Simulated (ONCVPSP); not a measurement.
Building the ONCV potential for Pa (Z = 91) (PBE, fully relativistic).

* Element: protactinium
* Generator: ONCVPSP 4.0.1
* Type: optimised norm-conserving Vanderbilt (ONCV)
* Functional: PBE
* Relativity: fully relativistic
* Frozen core: [Xe] 4f14 5d10
* Valence charge: 13
* Reference configuration: 5f2 6s2 6p6 6d1 7s2
* Partial waves: 6s+7s: rc 2.70 bohr, ncon 4, nbas 7, qcut 3.9 1/bohr, 2 projectors; 6p: rc 2.20 bohr, ncon 4, nbas 8, qcut 4 1/bohr, 2 projectors, debl 3.3 Ha; 6d: rc 4.00 bohr, ncon 4, nbas 9, qcut 3.3 1/bohr, 1 projector; 5f: rc 1.75 bohr, ncon 4, nbas 8, qcut 9.7 1/bohr, 3 projectors, debl 0.5 Ha
* Local potential: polynomial inside 1.50 bohr (lpopt 4, dvloc0 6 Ha)
* Core correction: Teter function, fcfact 3, rcfact 1.15

Open shells are filled in proportion to 2j + 1.

(1) Estimate the cutoffs (Ha) at which the residual kinetic energy of the hardest occupied pseudo-wave falls to 1 and 0.1 mHa per electron.

(2) What does a ghost test show?

(3) Which valence shell sets the plane-wave cutoff?

Results:

(1) 36 Ha and 41 Ha.

(2) No bound ghost flagged; no localised positive-energy state flagged.

(3) 5f: 36 Ha for 1 mHa per electron, against 11 Ha for 6p.

Its largest configuration-test error is -9.3 meV (5f2 6s2 6p6 6d1 7s0). 1 of 4 tests not solved or not reliable.

Run time: the ONCVPSP run behind this needed 13 s on one thread (processor not recorded).
